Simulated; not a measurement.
Consider the substitution at a C–Si bond: `C[SiH2]C1C=N1` + H–F → `FC1C=N1` + `C[SiH3]`.

Isolated molecules relaxed with PBE0-D4/def2-TZVP; ΔE leaves out vibrations. CBS: MP2 limit from def2 TZ/QZ plus the TZ coupled-cluster correction, frozen cores. This one scheme is used for every species. DFT in def2-TZVPP. Each species was taken in one conformer, which may not be the lowest.

CCSD(T)/CBS gives +0.58 eV.

Problem. Another level gave +0.38 eV. Which?
A. RPA@PBE/def2-TZVPP
B. CCSD(T)/def2-TZVPP
C. CAM-B3LYP-D4/def2-TZVPP
D. BHLYP-D4/def2-TZVPP

Solution. D. BHLYP-D4 0.38, CCSD(T)/def2-TZVPP 0.51, CAM-B3LYP-D4 0.34, RPA@PBE/def2-TZVPP 0.45 eV.

Largest T1 diagnostic among the species: 0.012.

The D4 term adds +0.10 eV with B3LYP and +0.06 eV with PBE0; it sums over pairs of atoms, weighted by their polarisabilities, and B3LYP, whose exchange is more repulsive, gets the larger term. In def2-TZVPP, CCSD(T) changes the Hartree–Fock value by +0.33 eV (the triples alone add +0.04 eV) and MP2 changes it by +0.45 eV.

B3LYP here is the variant with VWN-RPA as its local correlation; programs differ in this.

CCSD(T)/CBS has its own doubt, a few kJ/mol and more with outer-core shells, so smaller differences from it don't rank the levels.

Wall times of runs on species here (2 to 12 atoms): PBE0-D4/def2-TZVPP single point (4 runs), 0.15 to 2.9 s each; PBE0-D4/def2-TZVP vibrational analysis (4 runs), 1.2 s to 2.6 min each. They ran on 2 to 4 threads of Arm Neoverse V1 or Arm Neoverse V2 (where recorded). Some hosts were shared, and the program was a development build.
